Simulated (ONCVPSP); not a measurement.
How hard is this Th (Z = 90) ONCV potential?

thorium (Th), optimised norm-conserving Vanderbilt (ONCV), made with ONCVPSP 4.0.1 (LDA (Perdew-Zunger), fully relativistic). Core [Xe] 4f14 5d10, reference 6s2 6p6 6d2 7s1.75 7p0.25. Waves: 6s+7s: rc 2.10 bohr, ncon 5, nbas 10, qcut 4.6 1/bohr, 2 projectors; 6p+7p: rc 2.65 bohr, ncon 5, nbas 8, qcut 5.9 1/bohr, 2 projectors; 6d: rc 4.00 bohr, ncon 4, nbas 8, qcut 4.5 1/bohr, 3 projectors, debl 1.9 Ha; f scattering state at 0.05 Ha: rc 4.35 bohr, ncon 4, nbas 7, qcut 2.9 1/bohr, 2 projectors, debl 3.9 Ha. Local part: polynomial inside 1.70 bohr (lpopt 2, dvloc0 0 Ha). Core correction: Teter function, fcfact 2, rcfact 1.3.

Open shells are filled in proportion to 2j + 1.

In the f channel the program set the typed energies aside and used -0.143, 3.757 Ha (j = l + 1/2; the other j can differ).

Question: For each optimised wave give the share of its norm inside rc, the residual kinetic energy above qcut (Ha) and the cutoffs (Ha) for errors of 10, 1, 0.1 and 0.01 mHa per electron.

Answer:

```
               wave  norm inside rc  residual KE  10 mHa  1 mHa  0.1 mHa  0.01 mHa
                 6s           0.877      9.4e-04     8.1   11.0     57.0      69.1
                 7s           0.057      3.5e-04     6.7    9.5     16.1      42.0
           6p j=3/2           0.865      1.3e-06     8.6   11.8     14.0      16.1
           7p j=3/2           0.036      2.3e-07     2.6    9.1     12.3      14.6
           6p j=1/2           0.936      1.5e-06     7.8   11.6     14.0      16.1
           7p j=1/2           0.049      5.6e-07     3.1    9.1     12.7      15.1
           6d j=5/2           0.773      1.2e-09     3.2    4.5      5.7       6.8
d projector 2 j=5/2           0.257      1.3e-06     4.3    5.9      7.4       8.8
d projector 3 j=5/2           0.202      4.5e-05     5.5    6.5      9.3      22.1
           6d j=3/2           0.813      1.3e-09     3.4    4.8      6.1       7.0
d projector 2 j=3/2           0.258      1.1e-06     4.6    6.2      7.3       8.5
d projector 3 j=3/2           0.205      4.3e-05     5.7    7.4      9.5      21.4
f projector 1 j=7/2           0.989      1.1e-02     4.3    9.9     12.3      19.0
f projector 2 j=7/2           0.231      1.9e-01    13.5   16.8     23.8      39.7
f projector 1 j=5/2           0.991      1.1e-02     4.3    9.9     12.3      19.2
f projector 2 j=5/2           0.232      1.8e-01    13.5   16.7     23.6      39.3
```

The occupied waves need 12 Ha and 57 Ha for 1 and 0.1 mHa. Note: no bound ghost flagged but for a GHOST(-) flag that falls on a real empty level of the atom; GHOST(+) flagged for s at 113.6 eV. 1 of 4 tests not solved or not reliable.

Run time: the ONCVPSP run behind this took 9.7 s (wall time) on one thread (processor not recorded).
